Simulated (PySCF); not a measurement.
[V(CN)4]- holds V(III), d2, at total charge -1. The structure is a model geometry with rigid ligands and bond lengths from ionic radii, not a minimum; coordination tetrahedral, point group Td, metal–donor distances 1.92 Å.

```
9

V     0.0000    0.0000    0.0000
C     1.1085    1.1085    1.1085
N     1.7811    1.7811    1.7811
C    -1.1085   -1.1085    1.1085
N    -1.7811   -1.7811    1.7811
C    -1.1085    1.1085   -1.1085
N    -1.7811    1.7811   -1.7811
C     1.1085   -1.1085   -1.1085
N     1.7811   -1.7811   -1.7811
```

Method (PySCF 2.14, density fitting): CASSCF(2,5) with orbitals averaged over all microstates of the shell, strongly contracted NEVPT2 on the averaged canonical orbitals; basis x2c-TZVPall on the metal, x2c-SVPall elsewhere; spin-free X2C; gas phase; spin-orbit coupling by state interaction with the mean-field operator over all roots.

Problem. Which term lies lowest, and with what spin?

Solution. 3A2 (S = 1, orbital degeneracy 1), with 2.0 electrons in the lower (e-type) set and 0.0 in the upper (t2-type) set, by NEVPT2.

Problem. List the excited states of the same spin.

Solution. By NEVPT2: 3T2 at 12366 cm⁻¹ (809 nm); 3T1 at 17938 cm⁻¹ (557 nm); 3T1 at 26783 cm⁻¹ (373 nm). The strongest, at 17938 cm⁻¹, has f = 1.1e-02.

Problem. Which is the lowest state of another spin?

Solution. 1E at 10332 cm⁻¹ by NEVPT2; CASSCF alone puts it at 12808 cm⁻¹ above the same ground state.

Problem. Give the fitted ligand-field and repulsion parameters.

Solution. At CASSCF level (the NEVPT2 levels don't fit a ligand-field model well): orbital energies 0, 0, 10804, 10804, 10804 cm⁻¹; 10Dq = 10804 cm⁻¹; B = 712 cm⁻¹; C = 3168 cm⁻¹; B over its free-ion value at the same level 0.655; the fit misses the states by 813 cm⁻¹ rms, so splittings below that are unsure; ζ = 145 cm⁻¹ (free ion 209).

Problem. What are the magnetic parameters?

Solution. The ground multiplet follows a spin Hamiltonian with S = 1, g = 1.959, 1.959, 1.959, D = 0 (spin-orbit part alone); the lowest levels hold 100 % of the spin-free ground state. μeff is 2.82 μB at 300 K and 2.77 μB at 10 K; the spin-only value is 2.83 μB.

The geometry is a model, and the complex may not exist in this form. An active orbital has only 0.74 squared overlap with the free ion's shell, so the metal shell alone is a small active space here. NEVPT2 on the d shell alone tends to put d–d bands too high for such charged or covalently bound ions.

The job took 14 s on one thread of Arm Neoverse V1 (shared host), with 160 basis functions, launched as `OMP_NUM_THREADS=1 python lf_run.py task.json out`.
